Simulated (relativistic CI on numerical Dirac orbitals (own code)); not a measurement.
**Electric-dipole transitions in Ts XVII**

Calculated at this level of theory: Dirac-Coulomb-Breit CI, orbitals from a KLI potential per configuration, model QED (radiative potential, 1s self-energy scaled to tabulated hydrogen-like ionisation energies up to Z = 110 and extrapolated), unscaled Slater integrals (own radial code, finite nucleus).

CI space (outside the closed core [Xe] 4f14 5d10): 5f¹⁴6s²6p⁶6d, 5f¹⁴6s²6p⁶7s, 5f¹⁴6s²6p⁶6f, 5f¹⁴6s²6p⁵6d², 5f¹⁴6s²6p⁶7p, 5f¹⁴6s²6p⁶5g, 5f¹⁴6s²6p⁶6g, 5f¹⁴6s²6p⁵6d6f, 5f¹⁴6s²6p⁶7d, 5f¹⁴6s6p⁶6d², 5f¹³6s²6p⁶6d5g, 5f¹⁴6s²6p⁶8s, 5f¹⁴6s²6p⁵6d7s, 5f¹³6s²6p⁶6d², 5f¹⁴6s²6p⁵6d6g, 5f¹⁴6s²6p⁶8p, 5f¹⁴6s²6p⁶7f, 5f¹⁴6s6p⁶6d6f, 5f¹⁴6s²6p⁵6d7p, 5f¹⁴6s²6p⁵6d5g, 5f¹³6s²6p⁶6d7s, 5f¹⁴6s²6p⁶9s, 5f¹⁴6p⁶6d³, 5f¹⁴6p⁵6d⁴. Double excitations out of closed p, d and f shells are left out; levels of such configurations are missing from the list, as are those of other unlisted configurations, and high levels can miss mixing partners. These lack a partner that the ground configuration has and come out too high: 5f¹⁴6s²6p⁵6d6f, 5f¹³6s²6p⁶6d5g, 5f¹⁴6s²6p⁵6d7s, 5f¹³6s²6p⁶6d², 5f¹⁴6s²6p⁵6d6g.

```tsv
λ vac (nm)	Lower	Upper	A (s⁻¹)	E lower (cm⁻¹)	E upper (cm⁻¹)
8.0820	5f¹⁴6s²6p⁶7s ²S1/2 [3]	5f¹⁴6s²6p⁵6d7s ²P°3/2 [398]	1.95e+12	321133	1558451
8.0839	5f¹⁴6s²6p⁶7s ²S1/2 [3]	5f¹⁴6s²6p⁵6d7s ²P°1/2 [397]	2.04e+12	321133	1558164
8.1367	5f¹⁴6s²6p⁶6d ²D3/2 [1]	5f¹³6s²6p⁶6d² ²D°3/2 [209]	9.33e+11	0	1228997
8.2111	5f¹⁴6s²6p⁶6d ²D5/2 [2]	5f¹⁴6s²6p⁵6d² ²F°7/2 [299]	8.68e+11	72604	1290475
8.2288	5f¹⁴6s²6p⁶6d ²D5/2 [2]	5f¹⁴6s²6p⁵6d² ²D°5/2 [297]	9.43e+11	72604	1287841
8.6863	5f¹⁴6s²6p⁶6d ²D3/2 [1]	5f¹³6s²6p⁶6d² ²F°5/2 [105]	6.07e+11	0	1151243
11.538	5f¹⁴6s²6p⁶6d ²D3/2 [1]	5f¹⁴6s²6p⁵6d7s ²F°5/2 [45]	3.03e+11	0	866735
14.180	5f¹⁴6s²6p⁶6d ²D3/2 [1]	5f¹⁴6s²6p⁶6f ²F°5/2 [33]	5.51e+11	0	705228
14.256	5f¹⁴6s²6p⁵6d² ⁴F°5/2 [7]	5f¹⁴6s²6p⁵6d6f ⁴G7/2 [193]	3.50e+11	518632	1220087
14.294	5f¹⁴6s²6p⁵6d² ²G°7/2 [8]	5f¹⁴6s²6p⁵6d6f ²G9/2 [200]	2.54e+11	525565	1225150
14.494	5f¹⁴6s²6p⁵6d² ²G°7/2 [8]	5f¹⁴6s²6p⁵6d6f ²H9/2 [187]	1.96e+11	525565	1215504
14.521	5f¹⁴6s²6p⁵6d² ⁴D°1/2 [6]	5f¹⁴6s²6p⁵6d6f ⁴F3/2 [161]	3.52e+11	509303	1197949
14.529	5f¹⁴6s²6p⁶7p ²P°1/2 [4]	5f¹⁴6s²6p⁵6d7p ²D3/2 [122]	4.93e+11	484001	1172298
14.564	5f¹⁴6s²6p⁵6d² ⁴G°9/2 [11]	5f¹⁴6s²6p⁵6d6f ⁴H11/2 [270]	2.74e+11	581911	1268518
14.582	5f¹⁴6s²6p⁵6d² ²H°11/2 [15]	5f¹⁴6s²6p⁵6d6f ⁴H13/2 [285]	2.51e+11	595395	1281172
14.588	5f¹⁴6s²6p⁵6d² ²G°7/2 [16]	5f¹⁴6s²6p⁵6d6f ²G9/2 [291]	3.46e+11	598588	1284072
14.603	5f¹⁴6s²6p⁶7s ²S1/2 [3]	5f¹⁴6s²6p⁵6d7s ²P°3/2 [57]	5.16e+11	321133	1005925
14.624	5f¹⁴6s²6p⁶7s ²S1/2 [3]	5f¹⁴6s²6p⁵6d7s ²P°1/2 [55]	5.38e+11	321133	1004953
14.683	5f¹⁴6s²6p⁵6d² ²H°11/2 [15]	5f¹⁴6s²6p⁵6d6f ⁴H13/2 [280]	1.87e+11	595395	1276455
14.750	5f¹⁴6s²6p⁶5g ²G9/2 [27]	5f¹⁴6s²6p⁵6d5g ²F°7/2 [342]	4.77e+11	661505	1339468
14.931	5f¹⁴6s²6p⁶5g ²G9/2 [27]	5f¹⁴6s²6p⁵6d5g ²H°11/2 [334]	4.42e+11	661505	1331258
14.967	5f¹⁴6s²6p⁶6d ²D5/2 [2]	5f¹⁴6s²6p⁵6d² ²P°3/2 [37]	3.71e+11	72604	740734
14.993	5f¹⁴6s²6p⁶6f ²F°5/2 [33]	5f¹⁴6s²6p⁵6d6f ²G7/2 [349]	9.41e+11	705228	1372222
15.045	5f¹⁴6s²6p⁶5g ²G9/2 [27]	5f¹⁴6s²6p⁵6d5g ²G°9/2 [329]	4.24e+11	661505	1326185
15.053	5f¹⁴6s²6p⁶5g ²G7/2 [26]	5f¹⁴6s²6p⁵6d5g ²G°7/2 [325]	4.10e+11	657068	1321384
15.074	5f¹⁴6s²6p⁵6d² ²G°9/2 [29]	5f¹⁴6s²6p⁵6d6f ²H11/2 [338]	3.97e+11	671409	1334820
15.161	5f¹⁴6s²6p⁵6d² ⁴G°11/2 [25]	5f¹⁴6s²6p⁵6d6f ²I13/2 [320]	4.81e+11	655226	1314804
15.249	5f¹⁴6s²6p⁶6d ²D5/2 [2]	5f¹⁴6s²6p⁵6d² ²F°7/2 [36]	3.26e+11	72604	728368
15.418	5f¹⁴6s²6p⁵6d² ²F°7/2 [36]	5f¹⁴6s²6p⁵6d6f ²G9/2 [350]	7.58e+11	728368	1376957
16.121	5f¹⁴6s²6p⁵6d² ⁴G°9/2 [11]	5f¹⁴6s²6p⁵6d6f ²H11/2 [168]	1.36e+11	581911	1202221
```

Terms are leading LS components. Brackets give the number of a level in order of energy, since labels repeat. The list gives strong lines, with weight on those to low levels, without lines whose two gauges differ by over a factor of 2.5, among the lowest 400 of 1133 levels, so that lines to higher ones, which can be the strongest, are missing. Levels whose partners in the same complex of configurations lie outside the list can be far off, and so can their lines. Rates are taken at the computed energies, electric ones in the length gauge.

At this charge energies of transitions that change n are usually good to better than 1 %, and those within a shell (Δn = 0) to a few per cent.

LS names give the leading component of a level, which can be under half, so a name can repeat, a term be missing and a line seem to break the LS rules.

Timing: the calculation behind this took 2.7 s (wall time) on one thread of Intel Xeon 6975P-C (Granite Rapids). The host was shared, so the time is rough.
